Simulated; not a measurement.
Isolated molecules relaxed with PBE0-D4/def2-TZVP; ΔE leaves out vibrations. CCSD(T)/CBS is the MP2 limit (def2-TZVPP, def2-QZVPP) plus CCSD(T) − MP2 in def2-TZVPP, frozen cores. This one scheme is used for every species. DFT in def2-TZVPP. B3LYP here is the variant with VWN-RPA as its local correlation; programs differ in this. For Ga outer-core shells are correlated without core-valence functions, which leaves a few kJ/mol of doubt a bond. Scalar relativity is left out up to krypton. One conformer a species, not always the lowest.

`[CH3][Ga]([SiH3])[Cl]` + `N=CCl` → `[SiH3]/N=C/Cl` + `[CH3][GaH][Cl]`  (cleavage of the Si–Ga bond)

Is it downhill or uphill in electronic energy at CCSD(T)/CBS, and by how much? (An estimate is asked.)

The calculation gave: Downhill: ΔE = -0.24 eV.

What do these levels give: B3LYP-D4, PBE, PBE0, CCSD(T)/def2-SVP, CCSD(T)/def2-TZVPP, MP2/def2-QZVPP? (Estimate.)

The calculation gave: B3LYP-D4 -0.26, PBE -0.12, PBE0 -0.16, CCSD(T)/def2-SVP -0.17, CCSD(T)/def2-TZVPP -0.23, MP2/def2-QZVPP -0.34 eV.

Largest T1 diagnostic among the species: 0.013.

From BLYP to BHLYP (50 % exact exchange), in def2-TZVPP and without D4, ΔE moves by −0.09 eV. At CCSD(T), def2-SVP lies +0.07 eV from the extrapolated value and def2-TZVPP +0.00 eV.

Wall times of runs on species here (5 to 10 atoms): CCSD(T)/def2-SVP single point (4 runs), 0.6 to 4 s each; PBE0-D4/def2-TZVP vibrational analysis (4 runs), 28 s to 1.7 min each. They ran on 2 to 4 threads of various Arm Neoverse and Intel Xeon processors (where recorded). Some hosts were shared with other jobs. The program was a development build.
